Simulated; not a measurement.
## Energy profile

The step: CH₄O₂Si ([CH3][Si]([O])[OH]) + H₂ → CH₄O₂Si ([CH2][Si]([OH])[OH]) + H₂; bonds formed: H2–H4, O6–H10; bonds broken: H2–H10, C3–H4 (atoms numbered as in the saddle structure below).

| atom | x (Å) | y (Å) | z (Å) |
| --- | --- | --- | --- |
| Si1 | -0.0401 | -0.1809 | 0.7892 |
| H2 | -0.9007 | -0.0258 | -1.8314 |
| C3 | 0.7508 | 0.9511 | -0.2952 |
| H4 | -0.0296 | 0.3837 | -1.3319 |
| O5 | 0.7257 | -1.1713 | 1.8087 |
| O6 | -1.4802 | -0.5734 | 0.2734 |
| H7 | 1.8348 | 1.0112 | -0.3467 |
| H8 | 0.2738 | 1.9306 | -0.3242 |
| H9 | 0.2647 | -1.9699 | 2.0829 |
| H10 | -1.3993 | -0.3554 | -0.8249 |

Electronic energies by CCSD(T) at an estimated basis limit (MP2 extrapolated from triple and quadruple zeta, plus CCSD(T) − MP2 in triple zeta), on PBE0-D4/def2-TZVP structures; CH$_{6}$O$_{2}$Si, closed shell; no counterpoise correction. Program: an electronic-structure code. Basis: def2-TZVPP and def2-QZVPP. Cores are frozen in the correlated methods. Extrapolation: Hartree–Fock as exp(−7.88 √X), correlation as X^−2.97.

**Question.** Give the profile in eV, counted from the separated reactants. (Judge from chemistry; the value comes from the calculation.)

**Answer.** The calculation gives:
| point | eV |
| --- | --- |
| separated: CH$_{4}$O$_{2}$Si (linked as [CH3][Si]([O])[OH]; Si1, C3, H4, O5, O6, H7, H8, H9; singlet) + H$_{2}$ (H2, H10; singlet) | 0.000 |
| start structure | -0.051 |
| saddle | 2.467 |
| end structure | 0.902 |
| separated: CH$_{4}$O$_{2}$Si (linked as [CH2][Si]([OH])[OH]; Si1, C3, O5, O6, H7, H8, H9, H10; singlet) + H$_{2}$ (H2, H4; singlet) | 0.945 |

T1 diagnostic: at most 0.018.

For scale, one of the runs: CCSD(T)/def2-TZVPP, 219 basis functions, launched by `dft run in.yaml --threads 4 --pin off --events-out ev --progress --plain --max-ram 9574MiB`. Time: 48 s of wall clock on 4 CPU threads of an Arm Neoverse V2; the host was shared. Peak host memory: 3.4 GiB.
